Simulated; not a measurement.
Born–Oppenheimer molecular dynamics of AsH3 + H3N (8 atoms, charge 0, multiplicity 1). It goes on from the last frame of an earlier run, with new velocities.

Theory: RKS PBE-D4/def2-SVP.

```json
{
 "ensemble": "NVT, Nosé–Hoover chain",
 "time step": "1 fs",
 "steps asked": "100",
 "set temperature": "300 K",
 "thermostat": "time constant 20 fs, chain length 3",
 "seed": "921580"
}
```

First frame:

```xyz
8
Properties=species:S:1:pos:R:3
N 0.110 0.646 -1.636
H -0.196 0.261 -2.509
H -0.737 0.633 -1.064
H 0.364 1.636 -1.870
As 0.349 0.179 1.525
H -1.024 0.594 0.865
H -0.092 -1.181 1.763
H -0.240 0.622 2.908
```

Problem. What does the run give?

Solution. All steps were run.

```yaml
steps_done: 100
time_covered: 100 fs
mean_temperature_over_the_second_half: 365 K
spread_of_the_potential_energy_over_the_second_half: 9.5 meV per atom
mean_potential_energy_of_the_second_half_above_the_start: 3.4 meV per atom
```

The conserved energy stayed within 1.1 meV per atom of its start (net change -0.37 meV per atom), so the integration is sound. The mean temperature of the second half is 22 % above the set value. A run of 0.1 ps of so small a system gives no equilibrium averages.

Problem. What happens to the structure?

Solution. The same pairs are bonded in the first frame and the last. Pairs count as bonded within 1.25 times the sum of covalent radii (0.12 Å more for H–H). Another seed would give other details.

Problem. How do temperature and energy run in time?

Solution. 
```
time (fs)  T (K)  potential energy less start (eV)  conserved less start (meV/atom)
      0.0    300                             0.000                             0.00
      5.0    291                             0.003                            -0.35
     10.0    171                             0.101                             0.02
     15.0    304                             0.010                            -0.21
     20.0    390                            -0.040                            -0.44
     25.0    210                             0.124                             0.17
     30.0    388                             0.016                            -0.38
     35.0    538                            -0.042                            -0.25
     40.0    332                             0.176                             0.33
     45.0    541                             0.065                             0.09
     50.0    557                             0.092                             0.20
     55.0    488                             0.160                             0.83
     60.0    520                             0.096                             0.36
     65.0    348                             0.157                             0.75
     70.0    337                             0.056                             0.43
     75.0    319                            -0.001                             0.05
     80.0    160                             0.083                             0.40
     85.0    284                            -0.036                            -0.15
     90.0    218                             0.007                             0.00
     95.0    206                             0.011                             0.03
    100.0    281                            -0.051                            -0.37
```

Run time: 53 s on 1 thread of Intel(R) Xeon(R) 6975P-C (Granite Rapids), on a shared host, peak memory 0.11 GiB.
